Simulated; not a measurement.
Reactions of FH₇Si₃, SMILES `F[SiH]([SiH3])[SiH3]`.

Computed with an electronic-structure code on PBE0-D4/def2-TZVP structures; ΔE is electronic, products minus reactants. CCSD(T)/CBS is the MP2 limit (def2-TZVPP, def2-QZVPP) plus CCSD(T) − MP2 in def2-TZVPP, frozen cores. This one scheme is used for every species, atoms too. No spin–orbit coupling; open shells (•) take unrestricted orbitals. Spin–orbit coupling would lower the free atoms: a little for F, Si. Each species was taken in one conformer, which may not be the lowest.

```csv
reaction,CCSD(T)/CBS(def2) (eV)
`F[SiH]([SiH3])[SiH3]` → F• + 7 H• + 3 Si•,34.81
`F[SiH]([SiH3])[SiH3]` + CH₄ → `C[SiH]([SiH3])[SiH3]` + H–F,?
`F[SiH]([SiH3])[SiH3]` + H₂ → `F[SiH2][SiH3]` + SiH₄,?
`F[SiH]([SiH3])[SiH3]` + `CF` → `FC[SiH]([SiH3])[SiH3]` + H–F,1.36
`F[SiH]([SiH3])[SiH3]` + `[AlH3]` → `[AlH2][SiH]([SiH3])[SiH3]` + H–F,0.83
`F[SiH]([SiH3])[SiH3]` → `[SiH3][SiH3]` + `F[SiH]`,1.98
`F[SiH]([SiH3])[SiH3]` + `O[SiH3]` → `F[SiH]([SiH3])O[SiH3]` + SiH₄,?
`F[SiH]([SiH3])[SiH3]` + `CN[SiH2]Cl` → `CN([SiH3])[SiH2]Cl` + `F[SiH2][SiH3]`,-0.55
`F[SiH]([SiH3])[SiH3]` → F• + `[SiH3][SiH][SiH3]`•,6.26
`F[SiH]([SiH3])[SiH3]` → `F[SiH][SiH3]`• + `[SiH3]`•,3.39
```

**Question.** Fill in the missing values. (Estimate.)

**Answer.** The calculation gave: `F[SiH]([SiH3])[SiH3]` + CH₄ → `C[SiH]([SiH3])[SiH3]` + H–F: +1.23 eV; `F[SiH]([SiH3])[SiH3]` + H₂ → `F[SiH2][SiH3]` + SiH₄: -0.22 eV; `F[SiH]([SiH3])[SiH3]` + `O[SiH3]` → `F[SiH]([SiH3])O[SiH3]` + SiH₄: -1.35 eV.

Largest T1 diagnostic: 0.015, for `F[SiH][SiH3]`•.

Wall-clock times of runs on species here (2 to 14 atoms): PBE0-D4/def2-TZVPP single point (20 runs), 0.05 to 4.7 s each on 2 to 4 threads, plus one NVIDIA H100 GPU for one of the runs; PBE0-D4/def2-TZVP vibrational analysis (18 runs), 0.15 s to 3.7 min each on 2 to 4 threads. They ran on various AMD EPYC and Arm Neoverse processors (where recorded). Some hosts and some GPUs were shared, and the program was a development build.
